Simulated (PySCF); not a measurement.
B(Cl)(OMe)(SH) (CH4BClOS), SMILES COB(S)Cl. Heavy atoms are numbered as in [B:1]([Cl:2])([O:3][CH3:4])[SH:8]. Hydrogens are named by the atom that carries them.

Coordinates come from a PBE-D3(BJ)/def2-SVP optimisation. This is a generated structure with no PubChem entry under its InChIKey; it may be hypothetical. Other conformers were not sampled.

Level of theory: M06-2X/def2-TZVP (PySCF).

ESP charges are fitted to the potential on shells at 1.4 to 2.0 van der Waals radii. Atomic charges (e), one atom of each kind:

```tsv
atom	ESP fit	Löwdin	meta-Löwdin	Mulliken	IAO
B1	0.17	-1.42	0.22	0.27	0.24
Cl2	-0.13	0.53	-0.12	-0.15	-0.11
O3	-0.18	0.32	-0.37	-0.26	-0.39
C4 (CH3)	-0.22	-0.31	-0.10	-0.28	-0.19
H on C4	0.14	0.12	0.11	0.16	0.14
S8 (SH)	-0.25	0.44	-0.11	-0.23	-0.10
H on S8	0.20	0.08	0.12	0.17	0.11
```

**Question.** Give the Mayer and Wiberg (Löwdin basis) orders of the bonds. (The exact figures need the calculation; the answer reports its results.)

**Answer.** 
| bond | Mayer | Wiberg |
|---|---|---|
| B1–Cl2 | 1.24 | 2.09 |
| B1–O3 | 1.32 | 1.93 |
| O3–C4 | 0.88 | 1.38 |
| B1–S8 | 1.27 | 1.89 |
